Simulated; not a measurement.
Isomers of C8H16, relaxed with PBE0-D4/def2-TZVP; electronic energies, one conformer each and not always the lowest. Functionals use def2-TZVPP; CBS adds triple-zeta CCSD(T) − MP2 to the MP2 limit of def2-TZVPP and def2-QZVPP.

(1) Order them by energy at frozen-core CCSD(T)/CBS, lowest first. (Best estimate.)
A. `C=C(C)CC(C)(C)C`
B. `C[C@@H]1CCCC[C@@H]1C`
C. `C[C@@H]1CCC[C@H](C)C1`
D. `CC(C)=CC(C)(C)C`
E. `CC[C@@H]1CCC[C@H]1C`

(2) How do HF/CBS(def2), ωB97M-V, B3LYP, PBE-D4 place them (kcal/mol, against `C[C@@H]1CCC[C@H](C)C1`)? (An estimate is asked.)

Results:

(1) C (0.0 kcal/mol), B (2.5 kcal/mol), E (6.7 kcal/mol), A (19.7 kcal/mol), D (21.1 kcal/mol).

(2) The program gave:
```
                isomer  HF/CBS(def2)  ωB97M-V  B3LYP  PBE-D4
`C[C@@H]1CCCC[C@@H]1C`           4.1      2.4    3.6     2.6
     `CC(C)=CC(C)(C)C`          20.9     21.9   17.7    20.4
 `CC[C@@H]1CCC[C@H]1C`           6.6      6.5    6.1     6.1
     `C=C(C)CC(C)(C)C`          20.0     20.4   17.7    20.0
```

B3LYP here is the variant with VWN-RPA as its local correlation; programs differ in this.

Wall times of runs on species here (24 atoms): PBE0-D4/def2-TZVPP single point (5 runs), 4 to 15 s each; CCSD(T)/def2-TZVPP single point (5 runs), 27 to 61 s each. They ran on one NVIDIA H100 GPU, with 4 to 5 threads of AMD EPYC 7R13. The hosts and some GPUs were shared with other jobs. The program was a development build.
